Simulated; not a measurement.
Reactions of `Cl[SiH2]CI`.

Gas-phase electronic energies from the program, PBE0-D4/def2-TZVP geometries. CBS: MP2 limit from def2 TZ/QZ plus the TZ coupled-cluster correction, frozen cores. This one scheme is used for every species, atoms too. DFT in def2-TZVPP. B3LYP here is the variant with VWN-RPA as its local correlation; programs differ in this. Open shells (•) are unrestricted, without spin–orbit coupling. Spin–orbit coupling would lower the free atoms: strongly for I. def2 core potentials past Kr. For I, Se outer-core shells are correlated without core-valence functions, so the limit isn't a true one: a few kJ/mol of doubt a bond, and 10 to 20 or more in all where bonds break to atoms. Scalar relativity is left out up to krypton. One conformer a species, not always the lowest.

```json
{"reaction": "`Cl[SiH2]CI` + `C=C` → `C=CCI` + `[SiH3]Cl`", "ωB97X-V (kJ/mol)": "26", "B3LYP-D4 (kJ/mol)": "24", "PBE-D4 (kJ/mol)": "22", "HF/CBS(def2) (kJ/mol)": "20", "CCSD(T)/CBS(def2) (kJ/mol)": "29"}
{"reaction": "`Cl[SiH2]CI` + `CF` → `FC[SiH2]CI` + HCl", "ωB97X-V (kJ/mol)": "113", "B3LYP-D4 (kJ/mol)": "113", "PBE-D4 (kJ/mol)": "108", "HF/CBS(def2) (kJ/mol)": "129", "CCSD(T)/CBS(def2) (kJ/mol)": "115"}
{"reaction": "`Cl[SiH2]CI` + HCl → `ClC[SiH2]Cl` + HI", "ωB97X-V (kJ/mol)": "20", "B3LYP-D4 (kJ/mol)": "22", "PBE-D4 (kJ/mol)": "22", "HF/CBS(def2) (kJ/mol)": "14", "CCSD(T)/CBS(def2) (kJ/mol)": "31"}
{"reaction": "`Cl[SiH2]CI` + `C[SeH]` → `C[Se][SiH2]Cl` + `CI`", "ωB97X-V (kJ/mol)": "-65", "B3LYP-D4 (kJ/mol)": "-67", "PBE-D4 (kJ/mol)": "-70", "HF/CBS(def2) (kJ/mol)": "-67", "CCSD(T)/CBS(def2) (kJ/mol)": "-66"}
{"reaction": "`Cl[SiH2]CI` → `[CH2][SiH2]Cl`• + I•", "ωB97X-V (kJ/mol)": "256", "B3LYP-D4 (kJ/mol)": "244", "PBE-D4 (kJ/mol)": "269", "HF/CBS(def2) (kJ/mol)": "112", "CCSD(T)/CBS(def2) (kJ/mol)": "273"}
{"reaction": "`Cl[SiH2]CI` + H₂ → `[SiH3]CI` + HCl", "ωB97X-V (kJ/mol)": "76", "B3LYP-D4 (kJ/mol)": "77", "PBE-D4 (kJ/mol)": "77", "HF/CBS(def2) (kJ/mol)": "63", "CCSD(T)/CBS(def2) (kJ/mol)": "78"}
{"reaction": "`Cl[SiH2]CI` → `CI` + `[SiH]Cl`", "ωB97X-V (kJ/mol)": "205", "B3LYP-D4 (kJ/mol)": "186", "PBE-D4 (kJ/mol)": "190", "HF/CBS(def2) (kJ/mol)": "176", "CCSD(T)/CBS(def2) (kJ/mol)": "199"}
```

Largest T1 diagnostic: 0.013, for `[SiH]Cl`.

Wall-clock times of runs on species here (2 to 11 atoms): PBE0-D4/def2-TZVPP single point (16 runs), 0.05 to 7.5 s each on 2 to 4 threads; B3LYP-D4/def2-TZVPP single point (16 runs), 0.1 to 11 s each on 2 to 4 threads; CCSD(T)/def2-TZVPP single point (16 runs), 0.1 s to 1.7 min each on 2 to 4 threads, plus one NVIDIA H100 GPU for 2 of the runs; PBE0-D4/def2-TZVP vibrational analysis (13 runs), 0.15 s to 4 min each on 2 to 4 threads. They ran on various AMD EPYC, Arm Neoverse and Intel Xeon processors (where recorded). Some hosts and some GPUs were shared, so the times are rough. The program was a development build.
